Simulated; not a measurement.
Consider the formal exchange of groups at the Sb–S bond: `C[S][SbH][CH3]` + `[SiH3]SS` → `[CH3][SbH][SiH3]` + `CSSS`.

Computed with an electronic-structure code on PBE0-D4/def2-TZVP structures; ΔE is electronic, products minus reactants. CCSD(T)/CBS adds triple-zeta CCSD(T) − MP2 to the extrapolated MP2 energy (def2 sets, frozen cores). DFT in def2-TZVPP. Elements past krypton have def2 core potentials. For Sb outer-core shells are correlated without core-valence functions, which leaves a few kJ/mol of doubt a bond. Each species was taken in one conformer, which may not be the lowest.

CCSD(T)/CBS gives +0.81 eV.

**Question.** Another level gave +0.68 eV. Which?
A. PBE-D4/def2-TZVPP
B. HF/def2-TZVPP
C. PBE0-D4/def2-TZVPP
D. CCSD/def2-TZVPP

**Answer.** C. PBE0-D4 0.68, HF/def2-TZVPP 0.95, PBE-D4 0.58, CCSD/def2-TZVPP 0.84 eV.

Largest T1 diagnostic among the species: 0.014.

In def2-TZVPP, CCSD(T) changes the Hartree–Fock value by −0.14 eV (the triples alone add −0.03 eV) and MP2 changes it by −0.10 eV. From PBE to PBE0 (25 % exact exchange), in def2-TZVPP and without D4, ΔE moves by +0.10 eV.

CCSD(T)/CBS has its own doubt, a few kJ/mol and more with outer-core shells, so smaller differences from it don't rank the levels.

Wall times of runs on species here (7 to 11 atoms): PBE-D4/def2-TZVPP single point (4 runs), 1.8 to 3.4 s each; PBE0-D4/def2-TZVP vibrational analysis (3 runs), 71 s to 2.3 min each. They ran on 2 to 4 threads of various AMD EPYC and Arm Neoverse processors. The hosts were shared, and the program was a development build.
